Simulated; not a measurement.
Consider the formal exchange of groups at a C–Si bond: `C[SiH](F)[SiH2]O` + `N[SiH2][SeH]` → `C[SiH](N)[SeH]` + `O[SiH2][SiH2]F`.

Program: an electronic-structure code. Geometries: PBE0-D4/def2-TZVP. ΔE: electronic, gas phase. CCSD(T)/CBS is the MP2 limit (def2-TZVPP, def2-QZVPP) plus CCSD(T) − MP2 in def2-TZVPP, frozen cores. This one scheme is used for every species. DFT in def2-TZVPP. B3LYP here is the variant with VWN-RPA as its local correlation; programs differ in this. For Se outer-core shells are correlated without core-valence functions, which leaves a few kJ/mol of doubt a bond. Scalar relativity is left out up to krypton. Each species was taken in one conformer, which may not be the lowest.

```tsv
level	ΔE (kJ/mol)	difference from CCSD(T)/CBS
PBE-D4	8.1	5.7
PBE0-D4	5.4	3.0
ωB97M-V	3.9	1.5
B2PLYP	4.2	1.8
PBE	8.9	6.5
r2SCAN	6.7	4.3
PBE0	6.1	3.7
B3LYP	6.0	3.6
CCSD(T)/def2-TZVPP	2.6	0.2
MP2/def2-QZVPP	1.1	-1.3
CCSD(T)/CBS	2.4	0
```

Largest T1 diagnostic among the species: 0.012.

CCSD(T)/CBS has its own doubt, a few kJ/mol and more with outer-core shells, so smaller differences from it don't rank the levels.

Wall times of runs on species here (8 to 12 atoms): PBE-D4/def2-TZVPP single point (4 runs), 2.3 to 7 s each; PBE0-D4/def2-TZVP vibrational analysis (2 runs), 2 to 11 min each. They ran on 2 to 4 threads of various AMD EPYC and Arm Neoverse processors (where recorded). Some hosts were shared, and the program was a development build.
